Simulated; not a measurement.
All-electron atom: Cm50+ in [Kr] 4d10. All-electron calculation, scalar-relativistic Kohn-Sham, LDA (Slater exchange, VWN5 correlation), spin-polarised, spherical densities, finite nucleus; Fermi nuclear charge, rms radius 5.8153 fm. Program: a radial shooting solver on a logarithmic mesh with Libxc functionals.

Normalised radial functions P(r) = r R(r), r in bohr:

r	3d
0.001351	0.0003
0.001936	0.0007
0.002775	0.0019
0.003977	0.0048
0.005656	0.0121
0.008106	0.0304
0.01162	0.0749
0.01665	0.1780
0.02368	0.3924
0.03394	0.8112
0.04865	1.4888
0.06973	2.3128
0.09995	2.8520
0.1421	2.5771
0.2037	1.5106
0.292	0.4852
0.4185	0.0674
0.595	0.0031
0.8529	0.0000

3d: eigenvalue -6447.6 eV, 0 radial nodes, <r> = 0.130 bohr, 90 % of the charge inside 0.200 bohr.

Time and hardware: the run behind this took 0.18 s (wall time) on one thread (processor not recorded).
